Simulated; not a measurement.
The numbers below are computed, except where a source is named.
Rb3+, configuration [Ar] 3d10 4s2 4p4 (the NIST ground configuration).

Code: a radial shooting solver on a logarithmic mesh with Libxc functionals. Model: Dirac Kohn-Sham, RPBE, spin-unpolarised, spherical densities, point nucleus; open shells fill j = l - 1/2 first.

Energy parts (eV):
part                       energy
total                  -81065.176
kinetic                 83380.233
electron-nucleus      -194555.882
Hartree                 32832.005
exchange-correlation    -2721.532

Orbitals (lengths in bohr, moments of r in powers of bohr; <r^-3> diverges for s and p1/2; r(90%) holds 90 % of the orbital's charge):
| orbital | occ. | eigenvalue (eV) | r(90%) | <r^-3> | small-component weight |
|---|---|---|---|---|---|
| 1s1/2 | 2 | -15065.54 | 0.0721 | - | 1.81e-02 |
| 2s1/2 | 2 | -2043.199 | 0.275 | - | 3.61e-03 |
| 2p1/2 | 2 | -1856.161 | 0.249 | - | 3.61e-03 |
| 2p3/2 | 4 | -1795.376 | 0.255 | 1566 | 3.51e-03 |
| 3s1/2 | 2 | -333.4146 | 0.757 | - | 8.98e-04 |
| 3p1/2 | 2 | -266.4078 | 0.778 | - | 8.46e-04 |
| 3p3/2 | 4 | -257.2675 | 0.793 | 237.9 | 8.21e-04 |
| 3d3/2 | 4 | -140.1598 | 0.849 | 31.83 | 7.04e-04 |
| 3d5/2 | 6 | -138.6042 | 0.854 | 30.67 | 6.97e-04 |
| 4s1/2 | 2 | -63.8981 | 2.03 | - | 1.71e-04 |
| 4p1/2 | 2 | -47.3581 | 2.30 | - | 1.38e-04 |
| 4p3/2 | 2 | -46.2880 | 2.34 | 28.02 | 1.35e-04 |

The highest occupied level is 4p3/2 at -46.288 eV. For comparison, the ionisation energy in NIST's Atomic Spectra Database is 52.2 eV (semi-empirical). In exact Kohn-Sham theory the highest level is minus the ionisation energy, but local and semilocal functionals leave it too shallow, through self-interaction and a potential that decays too fast; potentials with the right tail come closer. Summed over all electrons, <r^2> = 21.71 bohr^2, which gives a Langevin (diamagnetic) susceptibility term of -17.2 x 10^-6 cm^3/mol.

Beside tabulated values, note that spin-unpolarised runs miss the spin-polarisation part of the exchange energy of open shells.

Timing: the calculation behind this took 0.1 s of wall time on one thread (processor not recorded).
